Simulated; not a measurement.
Reactions of C3H9FSi, SMILES `C[SiH2]C(C)F`.

Calculated with an electronic-structure code (gas phase, PBE0-D4/def2-TZVP geometries, no zero-point term in ΔE). CCSD(T)/CBS adds triple-zeta CCSD(T) − MP2 to the extrapolated MP2 energy (def2 sets, frozen cores). This one scheme is used for every species. Elements past krypton have def2 core potentials. For Ga, In, Se, Ti outer-core shells are correlated without core-valence functions, which leaves a few kJ/mol of doubt a bond. Scalar relativity is left out up to krypton. One conformer a species, not always the lowest. Close contacts that the SMILES don't draw, and that count in the energies: In···F 2.49 Å in `CC(F)[SiH2][CH2][InH2]`.

Problem. Order these by ΔE at CCSD(T)/CBS, lowest first. (An estimate is asked.)
A. `C[SiH2]C(C)F` + `[SH][GaH2]` → `C[SiH2][S][GaH2]` + `CCF`
B. `C[SiH2]C(C)F` + H₂S → `C[SiH2]C(F)S` + CH₄
C. `C[SiH2]C(C)F` + H₂ → `CC(F)[SiH3]` + CH₄
D. `C[SiH2]C(C)F` → `CC([SiH3])CF`
E. `C[SiH2]C(C)F` + H₂Se → `C[SeH]` + `CC(F)[SiH3]`
F. `C[SiH2]C(C)F` + `[CH3][InH2]` → `CC(F)[SiH2][CH2][InH2]` + CH₄
G. `C[SiH2]C(C)F` → `CCF` + `C[SiH]`
H. `C[SiH2]C(C)F` + `[OH][Ti]12345678([F])([C@H]9[C@@H]1[C@@H]2[C@@H]3[C@H]94)[C@H]1[C@@H]5[C@@H]6[C@@H]7[C@H]18` → `C[O][Ti]12345678([F])([C@H]9[C@@H]1[C@@H]2[C@@H]3[C@H]94)[C@H]1[C@@H]5[C@@H]6[C@@H]7[C@H]18` + `C[SiH2]CF`

Solution. A (-21.3 kcal/mol), F (-13.9 kcal/mol), C (-5.5 kcal/mol), B (+0.1 kcal/mol), D (+7.8 kcal/mol), E (+12.3 kcal/mol), H (+14.7 kcal/mol), G (+50.9 kcal/mol).

Largest T1 diagnostic: 0.019, for `C[O][Ti]12345678([F])([C@H]9[C@@H]1[C@@H]2[C@@H]3[C@H]94)[C@H]1[C@@H]5[C@@H]6[C@@H]7[C@H]18`.

Wall times of runs on species here (2 to 27 atoms): PBE0-D4/def2-TZVP relaxation (18 runs), 0.15 to 33 s each on 2 to 11 threads, plus one NVIDIA H100 GPU for 4 of the runs; PBE0-D4/def2-TZVP vibrational analysis (16 runs), 0.15 s to 3.7 min each on 2 to 4 threads, plus one NVIDIA H100 GPU for 2 of the runs. They ran on various AMD EPYC, Arm Neoverse and Intel Xeon processors (where recorded). Some hosts and some GPUs were shared, and the program was a development build.
